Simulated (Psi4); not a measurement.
Psi4 was given this input:
```
memory 2 GB

molecule {
0 2
  C    -0.15895887   -1.79696753    0.01837023
  C    -0.04522191   -0.51121592    0.00522611
  C     0.07111146    0.80388707   -0.00821806
  H    -1.12145639   -2.29501249    0.00644536
  H     0.70119490   -2.45587860    0.04212256
  N     0.17409677    1.96809562   -0.02011966
}

set basis def2-tzvpp
set reference uhf
set freeze_core true

energy('mp2')
print_variables()
```

Question: What does this run give for the nuclear repulsion energy, MP2 correlation energy, total energy, number of basis functions?

Answer: 
nuclear repulsion energy: 83.0784 Eh
MP2 correlation energy: -0.5675 Eh
total energy: -169.763871 Ha
number of basis functions: 152

These values belong to the state on which the SCF converged, which isn't shown to be the lowest. Its UHF reference is heavily spin-contaminated (⟨S²⟩ = 1.355, far above the value of a pure doublet), so the MP2 energies aren't those of a clean doublet state.
